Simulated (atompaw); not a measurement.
**Pseudopotential generation for lead (Pb): PAW (atompaw), LDA (PW92), scalar-relativistic.**

atompaw 4.2.0.5 input, output lines left out:

```
Pb 82
LDA-PW scalarrelativistic loggrid 2001 logderivrange -3 5 201
6 6 5 4 0 0
6 1 2
0 0 0
c
c
c
c
c
v
c
c
c
c
v
c
c
c
c
2
2.95 2.95 2.65 2.55
y
-0.3
n
y
0.05
n
y
0.4
n
custom rrkj gramschmidtortho sinc
3 -0.5 troulliermartins
1.65
2.95
2.95
2.95
2.95
```

All-electron outer shells of the reference configuration (LDA (PW92), scalar-relativistic, ld1.x):

```
shell  level (eV)  outermost node (bohr)  outermost maximum (bohr)
   5p      -85.96                   0.49                      0.88
   5d      -21.29                   0.52                      1.07
   6s      -12.32                   1.01                      1.95
   6p       -3.70                   1.18                      2.63
```

Problem. Does this generation succeed?

Solution. No. atompaw 4.2.0.5 stopped with "atompaw: The overlap operator has at least one negative eigenvalue!": the overlap operator built from these waves and projectors is not positive definite.

The atompaw run behind this lasted 13 s of wall time on one thread (processor not recorded).
